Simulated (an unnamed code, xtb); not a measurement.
## Isomers of C4H7BS in order of energy

10 gas-phase structures of C4H7BS, from a drawn sample of its isomers (lower ones may exist). Each was relaxed with GFN2-xTB:

A. `BC(=C)/C=C/S`, a singlet
B. `B/C=C\C=C\S`, a singlet
C. `B/C=C\C=C/S`, a singlet
D. `B/C(S)=C/C=C`, a singlet
E. `B/C=C/C=C\S`, a singlet
F. `B/C(C=C)=C/S`, a singlet
G. `B/C(C=C)=C\S`, a singlet
H. a singlet given by its coordinates
I. `B/C=C/C=C/S`, a singlet
J. `B/C(S)=C\C=C`, a singlet

H (Å):

```yaml
atoms:
  - { symbol: C, position_ang: [-1.5155, 0.0791, -0.6148] }
  - { symbol: C, position_ang: [-2.4489, 0.2599, -1.5527] }
  - { symbol: C, position_ang: [-1.0364, 1.2093, 0.1565] }
  - { symbol: C, position_ang: [-0.1459, 0.9850, 1.1192] }
  - { symbol: B, position_ang: [-0.8029, -1.3080, -0.2364] }
  - { symbol: S, position_ang: [0.3752, -0.7191, 1.2985] }
  - { symbol: H, position_ang: [-0.0407, -1.6966, -1.0560] }
  - { symbol: H, position_ang: [-1.5111, -2.1423, 0.2151] }
  - { symbol: H, position_ang: [-2.8723, 1.2292, -1.7746] }
  - { symbol: H, position_ang: [-2.8209, -0.5667, -2.1331] }
  - { symbol: H, position_ang: [-1.4052, 2.2073, -0.0413] }
  - { symbol: H, position_ang: [0.3253, 1.7013, 1.7673] }
  - { symbol: H, position_ang: [-0.4434, -1.0105, 2.3273] }
```

Close contacts (Å): C1–C2 1.34, C1–C3 1.45, C1–B5 1.60, C3–C4 1.33, C4–S6 1.79, B5–S6 2.02, C2–H9 1.08, C2–H10 1.08, C3–H11 1.08, C4–H12 1.07, B5–H7 1.18, B5–H8 1.18, S6–H13 1.35.

Make a reasoned guess at their ranking by r2SCAN-D4/def2-SVP//GFN2-xTB single-point energy.

Calculated order at r2SCAN-D4/def2-SVP//GFN2-xTB: H (0.0), I (4.4), E (5.1), D (5.7), B (6.6), C (7.2), F (7.8), J (8.1), G (9.7), A (12.1) kcal/mol. Less than 1 kcal/mol parts I and E; E and D; D and B; B and C; C and F; F and J, so the order within those pairs means little.

Energies above the lowest of each column, in kcal/mol; the last columns are at r2SCAN-D4/def2-SVP geometries and were run for some of them only (a dash: not run or not comparable):

```tsv
structure	GFN2-xTB	HF/STO-3G	r2SCAN-D4/def2-SVP//GFN2-xTB	r2SCAN-D4/def2-SVP	CCSD(T)/def2-SVP + ΔMP2/def2-TZVPP
H	0.0	0.0	0.0	0.0	0.0
I	5.2	16.1	4.4	4.5	6.6
E	5.8	17.0	5.1	5.2	7.0
D	5.3	19.4	5.7	5.7	5.6
B	6.9	18.6	6.6	6.5	8.5
C	7.3	19.3	7.2	7.3	9.1
F	7.3	19.8	7.8	–	–
J	6.3	21.6	8.1	–	–
G	7.3	21.2	9.7	–	–
A	10.5	21.3	12.1	–	–
```

Every level run on H puts it lowest or level with the lowest. CCSD(T)/def2-SVP + ΔMP2/def2-TZVPP orders those it was run on as H (0.0), D (5.6), I (6.6), E (7.0), B (8.5), C (9.1) kcal/mol. Less than 1 kcal/mol parts D and I; I and E; B and C, so the order within those pairs means little. Flexible structures stand in one conformer each, not always the lowest. Frequencies (GFN2-xTB) were run for B, C, D, E, H, I alone. ΔMP2 is the change of the MP2 energy from the smaller to the larger basis.

Over these structures GFN2-xTB departs from r2SCAN-D4/def2-SVP//GFN2-xTB by 0.9 kcal/mol on average once a common shift is removed. The r2SCAN-D4/def2-SVP//GFN2-xTB energy: about 6 s on a shared host (unnamed code, xtb 6.7.1).

Hardware used for the timed runs behind this: 2 threads of AMD EPYC (Zen 3). The machines were shared with other jobs. The unnamed code was a development build.
